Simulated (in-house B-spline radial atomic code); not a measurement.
Inner levels of dubnium as electrons are removed. A shift is the extra binding of the orbital against the neutral atom ([Rn] 5f14 6d3 7s2). The density at the nucleus is averaged over the nuclear charge. Computed with a radial B-spline atomic code at the basis-set limit: Dirac-Hartree-Fock, average of the configuration, finite nuclei.

```
  ion      configuration  shift of 3s1/2 (eV)  shift of 3p1/2 (eV)  shift of 2p3/2 (eV)  radius of 3s1/2 (bohr)  radius of 3p1/2 (bohr)  radius of 2p3/2 (bohr)  Σ<r²> (bohr²)  change of density at nucleus (bohr⁻³)
Db71+  [Ar] 3d10 4s2 4p4              4506.17              4528.13               4718.9                 0.11756                 0.10942                0.047992        0.71709                                 -595.3
Db72+  [Ar] 3d10 4s2 4p3              4623.96              4646.74              4852.52                 0.11748                 0.10934                 0.04798        0.64365                                -2728.6
Db73+  [Ar] 3d10 4s2 4p2                    ?                    ?                    ?                       ?                       ?                       ?              ?                                      ?
Db74+  [Ar] 3d10 4s2 4p1              4861.62              4886.11              5122.59                 0.11731                 0.10918                0.047955        0.49975                                -7162.4
Db75+      [Ar] 3d10 4s2              4981.51              5006.88              5259.02                 0.11722                 0.10909                0.047943        0.42925                                  -9465
Db76+      [Ar] 3d10 4s1               5102.9              5133.51              5400.68                 0.11723                   0.109                0.047929        0.36688                                -112532
Db77+          [Ar] 3d10                    ?                    ?                    ?                       ?                       ?                       ?              ?                                      ?
Db78+           [Ar] 3d9                    ?                    ?                    ?                       ?                       ?                       ?              ?                                      ?
Db79+           [Ar] 3d8              5616.36               5661.1              6048.01                 0.11647                 0.10817                0.047838        0.27087                                -203634
Db80+           [Ar] 3d7              5814.04              5863.38              6303.66                 0.11612                 0.10781                0.047799         0.2542                                -196697
Db81+           [Ar] 3d6              6013.03              6067.09              6561.48                 0.11577                 0.10745                0.047759        0.23787                                -189663
Db82+           [Ar] 3d5              6213.31              6272.23              6821.47                 0.11543                 0.10709                0.047718        0.22186                                -182532
Db83+           [Ar] 3d4               6414.9               6478.8              7083.63                 0.11508                 0.10673                0.047677        0.20619                                -175303
Db84+           [Ar] 3d3              6617.79              6686.79              7347.96                 0.11474                 0.10637                0.047635        0.19082                                -167976
Db85+           [Ar] 3d2              6821.98              6896.21              7614.44                 0.11439                 0.10601                0.047592        0.17576                                -160550
Db86+           [Ar] 3d1              7027.47              7107.06              7883.08                 0.11405                 0.10565                0.047549        0.16101                                -153026
Db87+       [Ne] 3s2 3p6              7234.26              7319.34              8153.89                 0.11371                  0.1053                0.047505        0.14654                                -145403
```

Q: Fill in the row of Db73+.

A: shift of 3s1/2 (eV): 4742.44; shift of 3p1/2 (eV): 4766.07; shift of 2p3/2 (eV): 4987.09; radius of 3s1/2 (bohr): 0.1174; radius of 3p1/2 (bohr): 0.10926; radius of 2p3/2 (bohr): 0.047968; Σ<r²> (bohr²): 0.57121; change of density at nucleus (bohr⁻³): -4917.3.

Q: Fill in the row of Db77+.

A: shift of 3s1/2 (eV): 5224.92; shift of 3p1/2 (eV): 5260.83; shift of 2p3/2 (eV): 5543.23; radius of 3s1/2 (bohr): 0.11716; radius of 3p1/2 (bohr): 0.1089; radius of 2p3/2 (bohr): 0.047915; Σ<r²> (bohr²): 0.30526; change of density at nucleus (bohr⁻³): -217217.

Q: Fill in the row of Db78+.

A: shift of 3s1/2 (eV): 5419.99; shift of 3p1/2 (eV): 5460.25; shift of 2p3/2 (eV): 5794.53; radius of 3s1/2 (bohr): 0.11681; radius of 3p1/2 (bohr): 0.10854; radius of 2p3/2 (bohr): 0.047877; Σ<r²> (bohr²): 0.28789; change of density at nucleus (bohr⁻³): -210474.

Cost: 18 timed runs behind this took 0.32 to 2.5 s of wall time each (median 0.55 s), on one thread (processor not recorded).
